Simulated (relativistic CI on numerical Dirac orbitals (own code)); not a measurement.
## Es59+: q coefficients and field-shift factors

These numbers are calculated, not measured: Dirac-Coulomb-Breit CI, orbitals from a KLI potential per configuration, derivatives by finite differences, unscaled Slater integrals, QED left out (own radial code, finite nucleus).

CI space (outside the closed core [Ar] 3d10 4s2): 4p6.4d4, 4p6.4d3.4f, 4p5.4d5, 4p6.4d2.4f2, 4p6.4d2.5s2. Levels of other configurations are missing.

With x = (α/α₀)² − 1 an excitation energy changes as ω = ω₀ + qx; K = 2q/ω₀ is the relative enhancement. Terms are leading LS components, so labels can repeat. The field-shift factor is F = δν/δ⟨r²⟩ for the transition from the lowest level.

Lowest level 4p6.4d4 3P_0.

```
       Level  ω₀ (cm⁻¹)   q (cm⁻¹)  F (GHz/fm²)
4p6.4d4 5D_1     636672     710300         81.3
4p6.4d4 3F_4     701720     706400         82.9
4p6.4d4 5D_2     718660     715300         84.2
4p6.4d4 3F_3     733660     712900         84.4
4p6.4d4 5D_2    1314626  1.415e+06          163
4p6.4d4 5D_0    1317090  1.421e+06          164
4p6.4d4 3H_4    1336719  1.419e+06          164
4p6.4d4 5D_3    1344228  1.421e+06          165
4p6.4d4 3H_5    1365748  1.414e+06          165
4p6.4d4 1I_6    1384262  1.412e+06          165
4p6.4d4 3D_1    1389456  1.424e+06          166
4p6.4d4 3F_3    1401679  1.415e+06          166
4p6.4d4 3G_4    1411105  1.418e+06          167
```

At this charge energies of transitions that change n are usually good to better than 1 %, and those within a shell (Δn = 0) to a few per cent.

(1) Which transition from the lowest level has the largest |K|?

Results:

(1) 4p6.4d4 5D_1 at 636672 cm⁻¹, K = 2.23.
